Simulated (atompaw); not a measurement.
## Pseudopotential generation for actinium (Ac): PAW (atompaw), PBE, scalar-relativistic.

Ac (Z = 89), PAW, made with atompaw 4.2.0.5 (PBE, scalar-relativistic). Core [Rn], reference 6d1 7s2 7p0. Waves: 7s (bound): rc 3.00 bohr; 7s channel at 2.25 Ry: rc 3.00 bohr; 7p (bound, empty): rc 3.00 bohr; 7p channel at 2.55 Ry: rc 3.00 bohr; 6d (bound): rc 3.00 bohr; 6d channel at 0.15 Ry: rc 3.00 bohr; 5f channel at 0.4 Ry: rc 3.00 bohr; 5f channel at 0.9 Ry: rc 3.00 bohr. Local part: troulliermartins scheme with l = 4 at 0 Ry, radius 2.95 bohr. Core correction: smooth core density matched at 2.00 bohr. Augmentation charge: besselshape compensation charge, radius 2.30 bohr; PAW radius 3.00 bohr; waves and projectors: custom rrkj vanderbiltortho.

All-electron outer shells of the reference configuration (PBE, scalar-relativistic, ld1.x):

| shell | level (eV) | outermost node (bohr) | outermost maximum (bohr) |
| --- | --- | --- | --- |
| 6s | -40.59 | 0.84 | 1.45 |
| 6p | -20.12 | 0.95 | 1.75 |
| 7s | -3.94 | 1.90 | 3.76 |
| 6d | -2.25 | 1.17 | 2.65 |
| 7p | -1.18 | 2.40 | 5.20 |

(1) Estimate the cutoffs (Ry, on a coarse ladder) from which the occupation-weighted sum of valence levels, in a spherical-Bessel basis at the reference potential, stays within 10 and 1 mRy of its value at 400 Ry.

(2) Does the potential have ghost states?

(3) Is the overlap operator S = 1 + Σ q|β⟩⟨β| positive definite (Bessel basis up to 400 Ry)?

Answers

(1) 10 Ry and 12 Ry.

(2) Ghost states, extra bound levels that the all-electron valence spectrum of the same l lacks: s at -93.4 eV, p at -22.8 eV. A true bound ghost makes a file unfit for plane-wave use.

(3) Barely: its lowest eigenvalue is 0.015 (s channel).

Time and hardware: the atompaw run behind this needed 14 s (wall time) on one thread (processor not recorded).
